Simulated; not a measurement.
`[BH2][InH][F]` + `C[SiH2]CF` → `[BH2][InH][CH2]F` + `C[SiH2]F`  (redistribution)

Calculated with an electronic-structure code (gas phase, PBE0-D4/def2-TZVP geometries, no zero-point term in ΔE). CBS: MP2 limit from def2 TZ/QZ plus the TZ coupled-cluster correction, frozen cores. DFT in def2-TZVPP. def2 core potentials past Kr. For In outer-core shells are correlated without core-valence functions, which leaves a few kJ/mol of doubt a bond. Each species was taken in one conformer, which may not be the lowest.

Task: Is it downhill or uphill in electronic energy at CCSD(T)/CBS, and by how much? (Best estimate.)

Result: Computed: Downhill: ΔE = -9.2 kcal/mol.

Task: What do these levels give: PBE-D4, PBE0-D4, HF/def2-TZVPP, MP2/def2-TZVPP, CCSD(T)/def2-TZVPP, MP2/CBS(def2)? (Estimate.)

Result: The calculation gave: PBE-D4 -7.1, PBE0-D4 -8.3, HF/def2-TZVPP -10.0, MP2/def2-TZVPP -11.0, CCSD(T)/def2-TZVPP -10.5, MP2/CBS(def2) -9.7 kcal/mol.

Largest T1 diagnostic among the species: 0.015.

From PBE to PBE0 (25 % exact exchange), in def2-TZVPP and without D4, ΔE moves by −1.1 kcal/mol.

Wall-clock times of runs on species here (6 to 11 atoms): PBE-D4/def2-TZVPP single point (4 runs), 1.8 to 3.5 s each; PBE0-D4/def2-TZVP vibrational analysis (3 runs), 59 s to 3.1 min each. They ran on 2 threads of various AMD EPYC, Arm Neoverse and Intel Xeon processors. The hosts were shared, so the times are rough. The program was a development build.
